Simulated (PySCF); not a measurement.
Lowest empty level (eV) of eight compounds of closed-shell metals: PBE beside HF, computed with PySCF for isolated molecules in the bases named; differences from unrounded values. The eight are the first of their class met in an unordered collection, after screening for sound electronic states; none was chosen by its value. Each molecule has one DFT geometry for both levels.

```json
[
 {"molecule": "Be(SeH)(GeH3) (BeGeH4Se), SMILES [GeH3][Be][SeH]", "basis": "def2-TZVPD", "HF": "1.04", "PBE": "-2.34", "difference": "-3.39"},
 {"molecule": "CH5AlBrNO, SMILES [Br][Al]([NH2])[O]C", "basis": "def2-TZVP", "HF": "2.48", "PBE": "-1.23", "difference": "-3.71"},
 {"molecule": "Al(F)(Me)2(SH2) (C2H8AlFS), SMILES S.[CH3][Al]([CH3])[F] (of its parts, which are bonded in the computed structure), neutral, multiplicity 1", "basis": "def2-TZVP", "HF": "2.66", "PBE": "-1.55", "difference": "-4.20"},
 {"molecule": "C2H6ClGa, SMILES C[CH2][GaH][Cl]", "basis": "def2-TZVP", "HF": "1.45", "PBE": "-2.14", "difference": "-3.59"},
 {"molecule": "Al(F)2(OH)(AsH3) (AlAsF₂H₄O), SMILES [AsH3].[OH][Al]([F])[F] (of its parts, which are bonded in the computed structure), neutral, multiplicity 1", "basis": "def2-TZVP", "HF": "2.73", "PBE": "-1.26", "difference": "-4.00"},
 {"molecule": "Mg(iPr)(NH2) (C₃H₉MgN), SMILES C[CH](C)[Mg][NH2]", "basis": "def2-TZVP", "HF": "1.30", "PBE": "-1.38", "difference": "-2.68"},
 {"molecule": "Al(F)(Cl)(OMe) (CH3AlClFO), SMILES [F][Al]([Cl])[O]C", "basis": "def2-TZVP", "HF": "2.02", "PBE": "-1.86", "difference": "-3.88"},
 {"molecule": "Al(H)2(Me)(AsH3) (CH8AlAs), SMILES [AsH3].[CH3][AlH2] (of its parts, which are bonded in the computed structure), neutral, multiplicity 1", "basis": "def2-TZVP", "HF": "2.66", "PBE": "-1.09", "difference": "-3.75"}
]
```

PBE lies below HF in 8 and above it in 0 of the eight; the mean signed difference is -3.65 and the largest -4.20 eV.
